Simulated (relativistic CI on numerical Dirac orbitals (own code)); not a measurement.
Slater and spin-orbit integrals, Ds XLII

Method of calculation: Dirac-Coulomb-Breit CI, KLI orbitals optimised for each configuration, model QED (radiative potential, 1s self-energy scaled to tabulated hydrogen-like ionisation energies), unscaled Slater integrals (own radial code, finite nucleus).

Slater integrals F^k, G^k are unscaled and averaged over j, outside the closed core [Kr] 4d10 4f14; ζ comes from projecting the Hamiltonian with its Breit term on Σ l·s of the shell.

- 5s²5p⁶5d: ζ(5d) = 120710 cm⁻¹; <r>(5d) = 0.5286, <r^2>(5d) = 0.3147 (bohr units).
- 5s²5p⁶5f: ζ(5f) = 22767 cm⁻¹; <r>(5f) = 0.5489, <r^2>(5f) = 0.3419 (bohr units).
- 5s²5p⁵5d²: ζ(5p) = 1.2204e+06, F^2(5d,5d) = 194990, F^4(5d,5d) = 135350, F^2(5p,5d) = 200200, G^1(5p,5d) = 245190, G^3(5p,5d) = 157240, ζ(5d) = 121090 cm⁻¹; <r>(5p) = 0.4894, <r^2>(5p) = 0.2691, <r>(5d) = 0.5284, <r^2>(5d) = 0.3144 (bohr units).

Problem. Give the Racah parameters of the d shell in 5s²5p⁵5d².

Solution. B = F²/49 − 5F⁴/441 = 2445 cm⁻¹ and C = 35F⁴/441 = 10742 cm⁻¹.

Averages of the first 10 configurations, taken without configuration mixing, which lowers the lowest level and can move excited configurations by several eV; other configurations of the list can lie among them:

```
Configuration  Parity  States  Average energy above the lowest level (eV)
     5s²5p⁶5d    even      10                                        23.9
     5s²5p⁶5f     odd      14                                       251.9
    5s²5p⁵5d²     odd     270                                       285.6
     5s²5p⁶5g    even      18                                       455.3
   5s²5p⁵5d5f    even     840                                       511.7
     5s²5p⁶6s    even       2                                       324.3
     5s5p⁶5d²    even      90                                       554.5
   5s²5p⁵5d5g     odd    1080                                       715.3
     5s²5p⁶6p     odd       6                                       446.3
    5s5p⁶5d5f     odd     280                                       781.1
```

Run time: the calculation behind this took 1.7 s of wall time on one thread of Arm Neoverse V2. The host was shared with other jobs, which can slow a run.
